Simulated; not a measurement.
Problem. These are the eigenvalues of the occupied orbitals of an atom or ion with whole-number occupations (eV). All-electron calculation, Dirac Kohn-Sham, PBE, spin-unpolarised, spherical densities, point nucleus. Program: a radial shooting solver on a logarithmic mesh with Libxc functionals.

| orbital | eigenvalue |
|---|---|
| 1s1/2 | -132016.4 |
| 2s1/2 | -25166.07 |
| 2p1/2 | -24295.51 |
| 2p3/2 | -19292.94 |
| 3s1/2 | -6462.463 |
| 3p1/2 | -6068.996 |
| 3p3/2 | -4900.115 |
| 3d3/2 | -4295.005 |
| 3d5/2 | -4065.693 |
| 4s1/2 | -1700.562 |
| 4p1/2 | -1520.962 |
| 4p3/2 | -1208.131 |
| 4d3/2 | -927.8888 |
| 4d5/2 | -871.5570 |
| 4f5/2 | -502.4545 |
| 4f7/2 | -487.1290 |
| 5s1/2 | -390.1587 |
| 5p1/2 | -317.8225 |
| 5p3/2 | -239.1891 |
| 5d3/2 | -134.2560 |
| 5d5/2 | -122.5733 |
| 6s1/2 | -60.6996 |
| 6p1/2 | -39.6231 |
| 6p3/2 | -27.4959 |
| 5f5/2 | -10.7748 |
| 5f7/2 | -9.3162 |
| 7s1/2 | -9.2586 |

Which element is it, and in what charge state? The configuration may be excited. Open shells, if any, are shared by 2j + 1.

Solution. Z = 97, berkelium, charge +1: Bk+ in [Rn] 5f9 7s1. The list shows which subshells hold electrons but not how many an open one holds; the 1s level, -4851.5 hartree, gives Z - s = 98.5 by -(Z - s)^2/2, which with screening and relativity narrows Z to a few neighbours, and the depths of the outer levels then fix element, charge and occupations together.

Time and hardware: the run behind this needed 0.17 s (wall time) on one thread (processor not recorded).
